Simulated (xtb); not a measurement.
Cl₄F₂Ga₂, singlet, geometry from GFN2-xTB (such geometries of metal compounds can be far from the true shape); GFN2-xTB (xtb).

xtb was given this input:
```
$ xtb mol.xyz --gfn 2 --ohess --json

# file mol.xyz
8

Ga     1.61342749     0.00143415     0.00081136
Ga    -1.61342749    -0.00143415    -0.00081136
F     -0.00110633     1.24695478    -0.00411769
Cl     2.33949676     0.00845802     1.93276290
Cl     2.34145082    -0.00429719    -1.93040894
F      0.00110633    -1.24695478     0.00411769
Cl    -2.34145082     0.00429719     1.93040894
Cl    -2.33949676    -0.00845802    -1.93276290
```

The log (banner, timings and long lists left out):

```
   ID    Z sym.   atoms
    1   31 Ga     1, 2
    2    9 F      3, 6
    3   17 Cl     4, 5, 7, 8

           -------------------------------------------------
          |                Calculation Setup                |
           -------------------------------------------------

molecular fragmentation (1/2 indicates fragments):
11111112
# atoms in fragment 1/2:     7     1
 fragment masses (1/2) :      283.80       35.45
CMA distance (Bohr)    :   6.451
constraining FC (au)   :  0.0500

           -------------------------------------------------
          |                 G F N 2 - x T B                 |
           -------------------------------------------------

          ...................................................
          :                      SETUP                      :
          :.................................................:
          :  # basis functions                  68          :
          :  # atomic orbitals                  62          :
          :  # shells                           22          :
          :  # electrons                        48          :
          :  max. iterations                   250          :
          :  Hamiltonian                  GFN2-xTB          :
          :  restarted?                      false          :
          :  GBSA solvation                  false          :
          :  PC potential                    false          :
          :  electronic temp.          300.0000000     K    :
          :  accuracy                    1.0000000          :
          :  -> integral cutoff          0.2500000E+02      :
          :  -> integral neglect         0.1000000E-07      :
          :  -> SCF convergence          0.1000000E-05 Eh   :
          :  -> wf. convergence          0.1000000E-03 e    :
          :  Broyden damping             0.4000000          :
          :  net charge                          0          :
          :  unpaired electrons                  0          :
          ...................................................

 iter      E             dE          RMSdq      gap      omega  full diag
   1    -30.4304367 -0.304304E+02  0.245E+01    5.27       0.0  T
   2    -30.5014358 -0.709991E-01  0.161E+01    4.76       1.0  T
   3    -30.5011535  0.282328E-03  0.142E+00    5.03       1.0  T
   4    -30.5042571 -0.310361E-02  0.134E+00    4.84       1.0  T
   5    -30.5044700 -0.212905E-03  0.677E-01    4.89       1.0  T
[...]
         :: total energy             -30.484037826165 Eh    ::
 * total energy  :   -30.4840378 Eh     change       -0.8064660E-12 Eh
   *** GEOMETRY OPTIMIZATION CONVERGED AFTER 1 ITERATIONS ***
         :: total energy             -30.484037826166 Eh    ::
[...]
       9    139.35    -0.83864 ( 98.37%)    -0.75289 (  1.63%)    -0.83724
      10    146.60    -0.80973 ( 98.67%)    -0.73785 (  1.33%)    -0.80877
      11    194.55    -0.65116 ( 99.57%)    -0.65403 (  0.43%)    -0.65118
      12    235.06    -0.54858 ( 99.80%)    -0.59800 (  0.20%)    -0.54868
      13    282.40    -0.45292 ( 99.90%)    -0.54365 (  0.10%)    -0.45301
      14    294.97    -0.43092 ( 99.92%)    -0.53075 (  0.08%)    -0.43100
   ------------------------------------------------------------------------

   temp. (K)  partition function   enthalpy   heat capacity  entropy
                                   cal/mol     cal/K/mol   cal/K/mol   J/K/mol
 298.15  VIB  0.215E+07             6848.859     29.878     47.530
         ROT  0.655E+06              888.752      2.981     29.596
         INT  0.141E+13             7737.611     32.858     77.125
         TR   0.552E+28             1481.254      4.968     43.159
         TOT                        9218.8649    37.8266   120.2836   503.2667

       T/K    H(0)-H(T)+PV         H(T)/Eh          T*S/Eh         G(T)/Eh
   ------------------------------------------------------------------------
    298.15    0.146912E-01    0.224664E-01    0.571506E-01   -0.346842E-01
   ------------------------------------------------------------------------

         :::::::::::::::::::::::::::::::::::::::::::::::::::::
         ::                  THERMODYNAMIC                  ::
         :::::::::::::::::::::::::::::::::::::::::::::::::::::
         :: total free energy         -30.518722075336 Eh   ::
         ::.................................................::
         :: total energy              -30.484037826167 Eh   ::
         :: zero point energy           0.007775192505 Eh   ::
         :: G(RRHO) w/o ZPVE           -0.042459441675 Eh   ::
         :: G(RRHO) contrib.           -0.034684249170 Eh   ::
         :::::::::::::::::::::::::::::::::::::::::::::::::::::

optimized geometry written to: xtbopt.xyz

           -------------------------------------------------
          | TOTAL ENERGY              -30.484037826167 Eh   |
          | TOTAL ENTHALPY            -30.461571437369 Eh   |
          | TOTAL FREE ENERGY         -30.518722075336 Eh   |
          | GRADIENT NORM               0.000014071721 Eh/α |
          | HOMO-LUMO GAP               4.871415516513 eV   |
           -------------------------------------------------

normal termination of xtb
```
